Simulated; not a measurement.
`C[SiH](C)[SiH2]F` + `C[NH][GeH3]` → `C[N]([GeH3])[SiH2]F` + `C[SiH2]C` at 600 K and 1 bar (cleavage of the Si–Si bond).

Computed with an electronic-structure code on PBE0-D4/def2-TZVP structures; ΔE is electronic, products minus reactants. CCSD(T)/CBS adds triple-zeta CCSD(T) − MP2 to the extrapolated MP2 energy (def2 sets, frozen cores). For Ge outer-core shells are correlated without core-valence functions, which leaves a few kJ/mol of doubt a bond. Scalar relativity is left out up to krypton. One conformer a species, not always the lowest.

```csv
species,CCSD(T)/CBS energy (Eh),H − E (kJ/mol),S (J/(mol·K))
`C[SiH](C)[SiH2]F`,-759.55313,348.3,508.9
`C[NH][GeH3]`,-2173.06430,253.9,386.3
`C[N]([GeH3])[SiH2]F`,-2562.63827,305.8,494.4
`C[SiH2]C`,-370.01595,290.3,379.7
```

H − E and S are ideal-gas, rigid-rotor, harmonic terms from PBE0-D4/def2-TZVP, for one conformer and one mirror image of each species. 1 Eh = 2625.50 kJ/mol, R = 8.31446 J/(mol·K).

Question: By hand: ΔE, ΔH, ΔS and ΔG.

Answer: ΔE = (-2562.63827) + (-370.01595) − (-759.55313) − (-2173.06430) = -0.03679 Eh = -96.6 kJ/mol. Δ(H − E) = 305.8 + 290.3 − 348.3 − 253.9 = -6.1, so ΔH = -102.7 kJ/mol. ΔS = 494.4 + 379.7 − 508.9 − 386.3 = -21.1 J/(mol·K). ΔG = -102.7 − 600 × (-21.1)/1000 = -90.0 kJ/mol.

Question: By hand: the equilibrium constant, and the temperature at which ΔG would vanish if ΔH and ΔS stayed fixed.

Answer: log₁₀ K = −ΔG/(RT ln 10) = 7.8. ΔG = 0 at ΔH/ΔS = 4867 K, far beyond where these terms or the molecules hold.

ΔH outweighs TΔS. A doubt of 5 kJ/mol in ΔE shifts log₁₀ K by 0.4 here. Other conformers and mirror images would add mixing entropy, several J/(mol·K) or more a flexible species. Modes under 60 cm⁻¹, often nearly free rotors, make the harmonic entropy too high. These are equilibria of isolated gas molecules and say nothing of rates. Largest T1 diagnostic: 0.012 (customary marks: 0.02 for closed shells, 0.045 for open ones).

Wall-clock times of runs on species here (10 to 14 atoms): PBE0-D4/def2-TZVP relaxation (4 runs), 10 to 58 s each on 2 to 4 threads, plus one NVIDIA H100 GPU for one of the runs; PBE0-D4/def2-TZVP vibrational analysis (4 runs), 87 s to 6.3 min each on 2 to 4 threads, plus one NVIDIA H100 GPU for one of the runs. The processor was Arm Neoverse N1 (where recorded). Some hosts and some GPUs were shared with other jobs. The program was a development build.
